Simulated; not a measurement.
Ideal-gas functions of CH4OSSi (`S[SiH]1CO1`) at 500 K and 1 bar, from a frequency run at PBE0-D4/def2-TZVP.

Molar mass 92.2 g/mol, point group C1 (symmetry number 1), electronic degeneracy 1, moments of inertia 37.885, 191.867, 196.395 u Å². Harmonic wavenumbers (cm⁻¹, unscaled): 109, 204, 235, 494, 599, 693, 757, 760, 799, 841, 1039, 1106, 1139, 1465, 2267, 2713, 3098, 3178.

Use S(trans) = R[1.5 ln M + 2.5 ln T − 1.1517]; rotational temperatures θ = 24.2544 K / I; S(rot) = R[ln(√π/σ · √(T³/θAθBθC)) + 1.5]; for each mode x = 1.438777 ν̃/T, S = R[x/(eˣ − 1) − ln(1 − e⁻ˣ)] and H = RT x/(eˣ − 1); 1 cm⁻¹ = 0.0119627 kJ/mol; R = 8.31446 J/(mol·K).

Question: By hand: the entropy, in J/(mol·K).

Answer: Translation 176.0. Rotation: θ = 0.6402, 0.1264, 0.1235 K, giving 113.9. Vibration, mode by mode: 17.99, 12.86, 11.72, 6.06, 4.75, 3.83, 3.31, 3.29, 3.01, 2.74, 1.75, 1.50, 1.39, 0.65, 0.09, 0.03, 0.01, 0.01, in all 75.0. Electronic 0.0. Sum 364.9 J/(mol·K).

Question: By hand: H − E and G − E in kJ/mol, counted from the electronic energy.

Answer: Zero-point energy ½ × 21496 × 0.0119627 = 128.6; thermal vibration 20.7; translation, rotation and pV give 4 RT = 16.6. H − E = 165.9 kJ/mol, and G − E = 165.9 − 500 × 364.9/1000 = -16.5 kJ/mol.

Vibration gives 21 % of the entropy, 18.0 J/(mol·K) of it from the mode under 150 cm⁻¹: soft modes count most, and the harmonic formula is weakest for them. The sum counts one conformer and one mirror image; others add a mixing term.

Wall times of runs on this molecule (8 atoms): PBE0-D4/def2-TZVP relaxation, 30 s; PBE0-D4/def2-TZVP vibrational analysis, 96 s. They ran on 2 threads of Arm Neoverse V2. The hosts were shared with other jobs. The program was a development build.
